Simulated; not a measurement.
Tc+, 42 electrons, occupied as [Kr] 4d5 5s1. All-electron calculation, Dirac Kohn-Sham, PBE, spin-unpolarised, spherical densities, point nucleus; open shells fill j = l - 1/2 first. Program: a radial shooting solver on a logarithmic mesh with Libxc functionals.

Normalised radial functions P(r) = r R(r) (large component), r in bohr:

| r | 3d5/2 | 4s1/2 | 4d5/2 |
|---|---|---|---|
| 0.005644 | 0.0003 | 0.1532 | 0.0001 |
| 0.007527 | 0.0007 | 0.1837 | 0.0002 |
| 0.01004 | 0.0017 | 0.2128 | 0.0005 |
| 0.01339 | 0.0038 | 0.2340 | 0.0011 |
| 0.01786 | 0.0085 | 0.2377 | 0.0025 |
| 0.02382 | 0.0184 | 0.2105 | 0.0055 |
| 0.03177 | 0.0391 | 0.1381 | 0.0117 |
| 0.04204 | 0.0787 | 0.0165 | 0.0235 |
| 0.05607 | 0.1550 | -0.1511 | 0.0462 |
| 0.07478 | 0.2895 | -0.3176 | 0.0859 |
| 0.09974 | 0.5048 | -0.3981 | 0.1486 |
| 0.133 | 0.8079 | -0.2950 | 0.2343 |
| 0.1774 | 1.1631 | 0.0225 | 0.3270 |
| 0.2366 | 1.4727 | 0.4233 | 0.3867 |
| 0.3156 | 1.5975 | 0.6166 | 0.3546 |
| 0.4176 | 1.4481 | 0.3642 | 0.1890 |
| 0.557 | 1.0540 | -0.2888 | -0.1130 |
| 0.7429 | 0.5890 | -0.9285 | -0.4654 |
| 0.9908 | 0.2385 | -1.1270 | -0.7351 |
| 1.322 | 0.0642 | -0.8411 | -0.8143 |
| 1.763 | 0.0103 | -0.4096 | -0.7048 |
| 2.351 | 0.0009 | -0.1274 | -0.4958 |
| 3.135 | 0.0000 | -0.0234 | -0.2817 |
| 4.149 | 0.0000 | -0.0024 | -0.1262 |
| 5.533 | 0.0000 | -0.0001 | -0.0394 |
| 7.38 | 0.0000 | 0.0000 | -0.0077 |
| 9.843 | 0.0000 | 0.0000 | -0.0008 |

3d5/2: eigenvalue -255.52 eV, 0 radial nodes, <r> = 0.400 bohr, 90 % of the charge inside 0.638 bohr. 4s1/2: eigenvalue -80.785 eV, 3 radial nodes at r = 0.0434, 0.175, 0.496 bohr, <r> = 1.06 bohr, 90 % of the charge inside 1.54 bohr. 4d5/2: eigenvalue -13.903 eV, 1 radial node at r = 0.506 bohr, <r> = 1.68 bohr, 90 % of the charge inside 2.69 bohr.

Time and hardware: the run behind this needed 0.17 s (wall time) on one thread of Arm Neoverse N1. The host was shared with other jobs.
